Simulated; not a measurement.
Results of a calculation; reference values are marked as such.
Coulomb parameter of the 5f shell of the plutonium ion Pu3+ in the model configuration [Rn] 5f4 7s1, as a second difference U = [E(n + 0.5) + E(n - 0.5) - 2 E(n)] / (0.5)^2 with all orbitals relaxed. "Bare": the charge of the atom changes with n. "Screened": the 7s shell takes up the change at fixed total charge, which measures U(5f,5f) + U(7s,7s) - 2 U(5f,7s). Code: a radial shooting solver on a logarithmic mesh with Libxc functionals. Model: scalar-relativistic Kohn-Sham, LDA (Slater exchange, Perdew-Wang correlation), spin-unpolarised, spherical densities, finite nucleus; Fermi nuclear charge, rms radius 5.8948 fm.

| case | configuration | E - E(n) (eV) |
|---|---|---|
| start | [Rn] 5f4 7s1 | 0.000 |
| bare +0.5 | [Rn] 5f4.5 7s1 | -15.407 |
| bare -0.5 | [Rn] 5f3.5 7s1 | 19.081 |
| screened +0.5 | [Rn] 5f4.5 7s0.5 | -4.312 |
| screened -0.5 | [Rn] 5f3.5 7s1.5 | 5.335 |

U(bare) = 14.695 eV, U(screened by 7s) = 4.093 eV, against the Slater integral F0(5f,5f) = 19.988 eV with frozen orbitals.

Run times: 5 timed runs behind this needed 0.13 s of wall time each, on one thread (processor not recorded).
